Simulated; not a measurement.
Results of a calculation; reference values are marked as such.
Species: Hs0.5+. Configuration: [Rn] 5f14 7s2 6d(up 3.75, down 1.75) (fractional occupations, a model configuration).

Level of theory: scalar-relativistic Kohn-Sham, PBE, spin-polarised, spherical densities, point nucleus (a radial shooting solver on a logarithmic mesh with Libxc functionals).

Energy parts (eV):
total: -1159881.34
kinetic: 1509518.36
electron-nucleus: -3069026.88
Hartree: 416977.36
exchange-correlation: -17350.18

Orbitals (lengths in bohr, moments of r in powers of bohr; r(max) is where P^2 peaks):
orbital,occ.,eigenvalue (eV),r(max),<r^4>
1s up,1,-175166.5,0.005744,7.694e-08
1s down,1,-175166.5,0.005744,7.694e-08
2s up,1,-35034.68,0.03662,9.620e-06
2s down,1,-35034.63,0.03662,9.620e-06
2p up,3,-26827.20,0.03347,0.00001108
2p down,3,-26827.15,0.03347,0.00001108
3s up,1,-9286.570,0.1055,0.0003417
3s down,1,-9286.552,0.1055,0.0003417
3p up,3,-7088.626,0.1133,0.0004875
3p down,3,-7088.608,0.1133,0.0004875
3d up,5,-5682.413,0.09361,0.0003892
3d down,5,-5682.378,0.09361,0.0003892
4s up,1,-2595.058,0.2340,0.006448
4s down,1,-2595.016,0.2340,0.006448
4p up,3,-1884.503,0.2598,0.01019
4p down,3,-1884.466,0.2598,0.01019
4d up,5,-1348.808,0.2624,0.01241
4d down,5,-1348.764,0.2624,0.01241
4f up,7,-836.1802,0.2220,0.01163
4f down,7,-836.1377,0.2220,0.01163
5s up,1,-646.9945,0.4692,0.09679
5s down,1,-646.8914,0.4692,0.09680
5p up,3,-414.0349,0.5348,0.1749
5p down,3,-413.9470,0.5348,0.1748
5d up,5,-222.8893,0.5904,0.3122
5d down,5,-222.8049,0.5904,0.3117
5f up,7,-47.6996,0.6697,1.022
5f down,7,-47.4891,0.6695,1.003
6s up,1,-110.5084,0.9499,1.922
6s down,1,-110.0679,0.9489,1.901
6p up,3,-52.1712,1.162,5.228
6p down,3,-51.2994,1.158,5.159
6d up,3.75,-9.9197,1.586,40.17
6d down,1.75,-8.8073,1.582,44.68
7s up,1,-12.0352,2.295,96.37
7s down,1,-11.1478,2.317,105.8

The highest occupied level is 6d down at -8.807 eV. Summed over all electrons, <r^2> = 76.80 bohr^2, which gives a Langevin (diamagnetic) susceptibility term of -60.8 x 10^-6 cm^3/mol. Spin moment in Bohr magnetons: 2.

Run time: the run behind this took 0.4 s on one thread (processor not recorded).
